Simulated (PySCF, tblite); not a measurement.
# Complex of MgClCH3 and NaCl

A gas-phase complex of MgClCH3 and NaCl; neutral, singlet. The structure comes from a short search (6 tight-binding starts) and was relaxed by PBE0-D3(BJ)/def2-SVPD; another way of binding may lie lower. Frequencies by PBE0-D3(BJ)/def2-SVPD show no clear imaginary mode.

Parts: 1 = MgClCH3 ([CH3][Mg][Cl]), atoms 1–6; 2 = NaCl ([Na][Cl]), atoms 7–8.

```csv
atom,part,x (Å),y (Å),z (Å)
C1,1,-0.626,0.335,0.431
Mg2,1,1.241,0.451,-0.493
Cl3,1,2.250,-0.937,-2.154
H4,1,-1.184,1.284,0.362
H5,1,-1.260,-0.450,-0.011
H6,1,-0.532,0.106,1.507
Na7,2,4.225,0.659,-1.988
Cl8,2,3.016,2.017,-0.208
```

| contact | kind (by geometry) | distance (Å) | angle (°) |
| --- | --- | --- | --- |
| Mg2···Cl8 | ion contact | 2.384 | - |
| Cl3···Na7 | ion contact | 2.545 | - |

Deforming the relaxed parts to their shape here costs 13.2 kcal/mol, which the interaction energies leave out.

Interaction energies are complex less parts, with the parts frozen as they stand in it; counterpoise-corrected, in kcal/mol (PySCF).

Question: How strongly do the parts interact, level by level?

Answer: 
| level | interaction | superposition error removed |
| --- | --- | --- |
| wB97M-D3(BJ)/def2-TZVPD | -58.11 | -0.43 |
| PBE0-D3(BJ)/def2-TZVPD | -59.65 | -0.49 |

Question: What holds them together? Decompose the wB97M-D3(BJ)/def2-TZVPD energy: frozen parts, their antisymmetrised product, then relaxation.

Answer: electrostatic -78.8, Pauli repulsion +50.7, orbital relaxation -28.7, dispersion correction -1.8 kcal/mol, which sum to the value before the counterpoise correction; the Pauli term holds the exchange-correlation of the frozen density too. Of the attraction, 72 % is electrostatic, 26 % is orbital relaxation, 2 % is dispersion correction.

The parts were also relaxed and run alone, at the levels used for the complex: shieldings by PBE0/pcSseg-2.

Question: How do these values change when the complex forms?

Answer: 
```
              property   alone  in the complex  change
shielding of Mg2 (ppm)   469.4           482.2   +12.8
shielding of Cl8 (ppm)  1115.3          1017.9   -97.4
shielding of Cl3 (ppm)  1025.5          1018.0    -7.5
shielding of Na7 (ppm)   570.4           562.1    -8.3
```

Question: What are the binding energy from relaxed parts (wB97M-D3(BJ)/def2-TZVPD), and ΔH and ΔG of association at 298.15 K and 1 atm?

Answer: -44.91 kcal/mol, -44.21 with zero-point energy; ΔH -44.1 and ΔG -35.2 kcal/mol, from harmonic vibrations by PBE0-D3(BJ)/def2-SVPD with low modes damped.

Timing: 5 timed runs behind this (inputs of 8 atoms) took 3 s to 7.9 min of wall time each (median 37 s), on one thread of Arm Neoverse V1. For example: PBE0/pcSseg-2 NMR shielding in PySCF, 37 s. The hosts were shared with other jobs.
